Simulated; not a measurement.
Results of a calculation; reference values are marked as such.
The gold ion Au2+, configuration [Xe] 4f14 5d9.

Level of theory: Dirac Kohn-Sham, PBE, spin-unpolarised, spherical densities, finite nucleus; open shells are shared between the two j in proportion to 2j + 1; Fermi nuclear charge, rms radius 5.4371 fm (a radial shooting solver on a logarithmic mesh with Libxc functionals).

Energy parts (eV):
part                       energy
total                  -518177.44
kinetic                 594887.34
electron-nucleus      -1303192.63
Hartree                 200054.15
exchange-correlation     -9926.29

Orbitals (lengths in bohr, moments of r in powers of bohr; <r^-3> diverges for s and p1/2):
| orbital | occ. | eigenvalue (eV) | <r^4> | <r^2> | <r^-3> | small-component weight |
|---|---|---|---|---|---|---|
| 1s1/2 | 2 | -80631.34 | 4.252e-07 | 0.0003934 | - | 9.00e-02 |
| 2s1/2 | 2 | -14233.88 | 0.00006192 | 0.005940 | - | 2.06e-02 |
| 2p1/2 | 2 | -13654.53 | 0.00003677 | 0.004202 | - | 2.07e-02 |
| 2p3/2 | 4 | -11819.06 | 0.00005698 | 0.005390 | 20510 | 1.84e-02 |
| 3s1/2 | 2 | -3375.802 | 0.002252 | 0.03857 | - | 6.88e-03 |
| 3p1/2 | 2 | -3114.320 | 0.001963 | 0.03516 | - | 6.83e-03 |
| 3p3/2 | 4 | -2709.293 | 0.002711 | 0.04158 | 4768 | 6.17e-03 |
| 3d3/2 | 4 | -2273.613 | 0.001799 | 0.03190 | 832.6 | 6.05e-03 |
| 3d5/2 | 6 | -2186.555 | 0.001982 | 0.03364 | 690.6 | 5.87e-03 |
| 4s1/2 | 2 | -749.6122 | 0.05064 | 0.1871 | - | 2.33e-03 |
| 4p1/2 | 2 | -637.8950 | 0.05406 | 0.1909 | - | 2.24e-03 |
| 4p3/2 | 4 | -540.7719 | 0.07401 | 0.2235 | 1147 | 1.98e-03 |
| 4d3/2 | 4 | -357.6239 | 0.08866 | 0.2362 | 179.5 | 1.78e-03 |
| 4d5/2 | 6 | -339.5338 | 0.09755 | 0.2478 | 145.5 | 1.71e-03 |
| 4f5/2 | 6 | -104.7089 | 0.1817 | 0.2972 | 30.27 | 1.34e-03 |
| 4f7/2 | 8 | -100.8969 | 0.1927 | 0.3058 | 28.76 | 1.31e-03 |
| 5s1/2 | 2 | -129.6288 | 1.353 | 0.9648 | - | 5.86e-04 |
| 5p1/2 | 2 | -93.3570 | 1.931 | 1.133 | - | 5.02e-04 |
| 5p3/2 | 4 | -76.7918 | 2.818 | 1.364 | 191.8 | 4.23e-04 |
| 5d3/2 | 3.6 | -28.3635 | 11.17 | 2.515 | 17.49 | 2.40e-04 |
| 5d5/2 | 5.4 | -26.6576 | 13.01 | 2.707 | 13.69 | 2.24e-04 |

The highest occupied level is 5d5/2 at -26.658 eV. The electron density at the nucleus is 2.143e+06 e/bohr^3. The density falls to 0.001 e/bohr^3 at r = 3.51 bohr. For comparison, the ionisation energy in NIST's Atomic Spectra Database is 30 eV (theoretical). In exact Kohn-Sham theory the highest level is minus the ionisation energy, but local and semilocal functionals leave it too shallow, through self-interaction and a potential that decays too fast; potentials with the right tail come closer. Summed over all electrons, <r^2> = 42.32 bohr^2, which gives a Langevin (diamagnetic) susceptibility term of -33.5 x 10^-6 cm^3/mol.

Beside tabulated values, note that spin-unpolarised runs miss the spin-polarisation part of the exchange energy of open shells.

Time and hardware: the run behind this needed 0.16 s (wall time) on one thread (processor not recorded).
